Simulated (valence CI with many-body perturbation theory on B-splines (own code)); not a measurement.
**Cf47+: magnetic and hyperfine properties of the levels**

Computed by relativistic CI+MBPT: five valence electrons over a frozen Dirac-Fock core [Kr] 4d10, a basis of 7 s, 7 p, 7 d, 7 f, 4 g, 2 h functions for each j, with the one-electron correlation potential Σ1, the two-electron term Σ2, the three-electron term Σ3, Breit, model QED; selected CI, second order for the rest (own B-spline code, finite nucleus).

The last digits are not significant, and no measured levels were compared; by estimate large intervals hold to a few tenths of a per cent, small ones and those within an open d or f shell to about a per cent. Among the levels kept, up to 520 cm⁻¹ of a level comes from second order outside the variational space, and about a tenth of that is noise between levels of different J, which matters for small intervals. Only levels of the ground parity were solved; by the run's estimate the other parity begins above the list, which can be wrong where configurations are misplaced.

A/g_I is the dipole constant over the nuclear g factor μ/I (μ in nuclear magnetons, uniformly magnetised nucleus), B/Q the quadrupole constant per barn. Both hold the static response of the core; the bare values leave it out. Large factors of s and p1/2 electrons are usually good to 5 to 10 %; those of open d and f shells near neutrality can be off by tens of per cent, and small factors of p3/2, d and f electrons come from cancelling terms and can be off by a factor of two or in sign, in half-filled shells by more. B is blank for J = 1/2, where it vanishes, and for nearly pure S terms. Energies count from the lowest level.

Levels are named by their leading jj configuration (3d3/2^4 stands for four electrons in 3d with j = 3/2), which in mixed levels can hold well under half, so a name can repeat and another be missing. Letters in brackets count levels of one name in rising energy.

| Level | E (cm⁻¹) | g | A/g_I (MHz) | A/g_I bare | B/Q (MHz/b) | B/Q bare |
| --- | --- | --- | --- | --- | --- | --- |
| (4f5/2^5) J=5/2 | 0 | 0.735 | 17000 | 16300 | -16600 | -15200 |
| (4f5/2^4 4f7/2) J=7/2 [a] | 127420 | 0.965 | 11600 | 11700 | -13800 | -12700 |
| (4f5/2^4 4f7/2) J=5/2 [a] | 139550 | 0.909 | 13600 | 13600 | -9770 | -8800 |
| (4f5/2^4 4f7/2) J=3/2 [a] | 146740 | 0.841 | 16100 | 16000 | -4810 | -4260 |
| (4f5/2^4 4f7/2) J=1/2 | 161540 | -0.104 | 38100 | 34600 |  |  |
| (4f5/2^4 4f7/2) J=15/2 | 171180 | 0.992 | 11900 | 12200 | 3840 | 3120 |
| (4f5/2^4 4f7/2) J=9/2 [a] | 174060 | 1.006 | 11300 | 11600 | -7280 | -6740 |
| (4f5/2^4 4f7/2) J=11/2 [a] | 187290 | 1.004 | 11600 | 12000 | -1890 | -1860 |
| (4f5/2^4 4f7/2) J=13/2 | 192820 | 0.996 | 11900 | 12200 | -1610 | -1690 |
| (4f5/2^4 4f7/2) J=7/2 [b] | 201700 | 1.090 | 9630 | 10300 | 667 | 554 |
| (4f5/2^4 4f7/2) J=9/2 [b] | 224110 | 1.097 | 9770 | 10500 | 11100 | 10000 |
| (4f5/2^4 4f7/2) J=5/2 [b] | 241920 | 1.278 | 5690 | 7070 | 1700 | 1430 |
| (4f5/2^4 4f7/2) J=11/2 [b] | 250620 | 1.126 | 9490 | 10400 | 20600 | 18500 |
| (4f5/2^4 4f7/2) J=3/2 [b] | 263370 | 1.536 | -1140 | 1060 | 8850 | 7930 |
| (4f5/2^3 4f7/2^2) J=9/2 [a] | 288580 | 1.015 | 10100 | 10300 | -10400 | -9480 |
| (4f5/2^3 4f7/2^2) J=5/2 [a] | 294330 | 0.906 | 13900 | 13900 | -11500 | -10400 |
| (4f5/2^3 4f7/2^2) J=15/2 [a] | 302630 | 1.061 | 10300 | 10800 | -2990 | -3000 |
| (4f5/2^3 4f7/2^2) J=3/2 [a] | 305130 | 0.747 | 17000 | 16300 | 171 | 88.8 |
| (4f5/2^3 4f7/2^2) J=11/2 [a] | 305680 | 1.036 | 10200 | 10500 | -7600 | -6980 |
| (4f5/2^3 4f7/2^2) J=1/2 | 311330 | 0.223 | 34800 | 33000 |  |  |
| (4f5/2^3 4f7/2^2) J=7/2 [a] | 311350 | 1.024 | 9570 | 9760 | 518 | 474 |
| (4f5/2^3 4f7/2^2) J=13/2 [a] | 311800 | 1.048 | 10300 | 10800 | -5960 | -5550 |
| (4f5/2^3 4f7/2^2) J=17/2 [a] | 319350 | 1.016 | 11000 | 11300 | 10700 | 9490 |
| (4f5/2^3 4f7/2^2) J=7/2 [b] | 331430 | 1.022 | 11600 | 12100 | 482 | 417 |
| (4f5/2^3 4f7/2^2) J=5/2 [b] | 334850 | 1.127 | 7220 | 7790 | 2070 | 1930 |
| (4f5/2^3 4f7/2^2) J=9/2 [b] | 338700 | 1.074 | 9320 | 9810 | 9490 | 8500 |
| (4f5/2^4 4f7/2) J=7/2 [c] | 342340 | 1.283 | 5970 | 7410 | 16600 | 14900 |
| (4f5/2^3 4f7/2^2) J=15/2 [b] | 344190 | 1.001 | 11300 | 11600 | 1810 | 1620 |
| (4f5/2^3 4f7/2^2) J=9/2 [c] | 346490 | 1.033 | 10700 | 11100 | -1070 | -1010 |
| (4f5/2^3 4f7/2^2) J=19/2 | 347020 | 1.029 | 10900 | 11300 | 16000 | 14300 |
| (4f5/2^3 4f7/2^2) J=21/2 | 349360 | 1.033 | 11000 | 11400 | 21400 | 19100 |
| (4f5/2^3 4f7/2^2) J=3/2 [b] | 349650 | 1.534 | -4700 | -3010 | 7410 | 6670 |
| (4f5/2^3 4f7/2^2) J=11/2 [b] | 353510 | 1.033 | 11000 | 11400 | -1190 | -1150 |
| (4f5/2^3 4f7/2^2) J=17/2 [b] | 354230 | 0.999 | 11700 | 12000 | -298 | -263 |
| (4f5/2^3 4f7/2^2) J=13/2 [b] | 355680 | 0.996 | 11900 | 12300 | -2040 | -1830 |
| (4f5/2^3 4f7/2^2) J=13/2 [c] | 359530 | 1.023 | 10900 | 11300 | 1750 | 1550 |
| (4f5/2^3 4f7/2^2) J=11/2 [c] | 368400 | 1.097 | 8940 | 9540 | 19000 | 17100 |
| (4f5/2^3 4f7/2^2) J=9/2 [d] | 368560 | 1.059 | 10500 | 11000 | 1680 | 1490 |
| (4f5/2^3 4f7/2^2) J=5/2 [c] | 369000 | 0.845 | 15600 | 15400 | 7600 | 6820 |
| (4f5/2^3 4f7/2^2) J=15/2 [c] | 382790 | 1.070 | 9920 | 10500 | 6780 | 5900 |

Time and hardware: the calculation behind this needed 9.6 min on one thread of Arm Neoverse V1. The host was shared, so the time is rough.
